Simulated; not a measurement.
Si(H)(Cl)(Me)2 (C2H7ClSi), SMILES C[SiH](C)Cl.

Geometry optimised at B3LYP-D3(BJ)/def2-SVP.

Two levels are set side by side: PBE/def2-SVPD and CAM-B3LYP/def2-SVPD. Energy differences of separate SCF runs at the same geometry; the states with an electron removed or added have multiplicity 2 and 2. Differences are taken from unrounded values.

```tsv
quantity	CAM-B3LYP
vertical ionisation energy (eV)	10.84
vertical singlet–triplet gap (eV)	7.67
```

**Question.** What does PBE give, and how far is it from CAM-B3LYP? (An estimate is asked for; the answer gives what the named calculation found.)

**Answer.** 
```csv
quantity,PBE,PBE minus CAM-B3LYP
vertical ionisation energy (eV),10.21,-0.63
vertical singlet–triplet gap (eV),6.82,-0.85
```
